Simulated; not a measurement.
Spin polarisation of the 4s1 shell in the zinc ion Zn+. Start: [Ar] 3d10 4s(up 0.5, down 0.5); electrons of 4s are moved from spin down to spin up, other shells keep equal spins. Calculated with a radial shooting solver on a logarithmic mesh with Libxc functionals: scalar-relativistic Kohn-Sham, BLYP, spin-polarised, spherical densities, point nucleus. Estimate the energy gained and the exchange splitting at a moment of 1 Bohr magnetons.

Answer. At moment 1 the spin-polarisation energy is -0.228 eV and the 4s exchange splitting 0.881 eV, that is 0.881 eV per Bohr magneton; E = -I m^2/4 would give I = 0.912 eV.

Of two timed runs behind this, the shorter took 0.19 s of wall time and the longer 0.2 s, on one thread (processor not recorded).
